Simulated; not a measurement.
Reading a saddle point

A first-order saddle point of C2H11NSSi, singlet, PBE0-D4/def2-TZVP, with one imaginary mode of 151i cm⁻¹:

```
16
angstrom
Si -1.2933 0.8641 -0.2167
N 0.1652 -0.2060 0.1322
C 0.1815 -0.7422 1.4950
C 0.4112 -1.2168 -0.8975
H -1.2870 1.3448 -1.6081
H -1.5284 1.8177 0.8796
H -2.3635 -0.1856 -0.1226
H 0.9080 0.6529 0.0421
S 1.2689 2.4294 -0.2180
H 0.1501 0.0875 2.2026
H -0.6755 -1.3977 1.6671
H 1.1033 -1.3047 1.6548
H -0.4140 -1.9304 -0.9488
H 0.5200 -0.7215 -1.8634
H 1.3356 -1.7514 -0.6715
H 1.5182 2.2600 -1.5268
```

Computed with an electronic-structure code (basis: def2-TZVPP and def2-QZVPP); correlated methods freeze the cores. Extrapolation: Hartree–Fock as exp(−7.88 √X), correlation as X^−2.97.

(1) Which contacts change along the imaginary mode, and what lies on either side? (A judgement: the text doesn't fix the answer.)

(2) Which side is lower, and how far does the saddle lie above each? (Judge from chemistry; the value comes from the calculation.)

No T1 diagnostic of these runs exceeds 0.011.

Answers

(1) The calculation gives: The step is C₂H₉NSi (CN(C)[SiH3]) + H₂S → SiH₄S ([SiH3][SH]) + C₂H₇N (CNC), with the molecules in contact on both sides. Shortening one way: Si1–S9, N2–H8; lengthening the same way: Si1–N2, H8–S9.
```csv
pair,one side (Å),saddle (Å),other side (Å)
Si1–S9,4.34,3.00,2.15
N2–H8,2.09,1.14,1.01
Si1–N2,1.73,1.84,2.63
H8–S9,1.36,1.83,2.89
```

(2) Computed: The side with Si1–S9, N2–H8 short is lower by 5.43 kcal/mol; the saddle lies 19.91 kcal/mol above it and 14.48 kcal/mol above the other (CCSD(T) at an estimated basis limit (MP2 extrapolated from triple and quadruple zeta, plus CCSD(T) − MP2 in triple zeta); electronic energies).

Labels in which every atom is bracketed show which atoms are joined, not bond orders.

For scale, one of the runs: CCSD(T)/def2-TZVPP, 331 basis functions, launched by `dft run in.yaml --threads 8 --pin off --events-out ev --progress --plain --max-ram 19148MiB`. Hardware: 8 CPU threads of an Intel Xeon, shared host. Wall time 6.9 min; peak host memory 14 GiB.
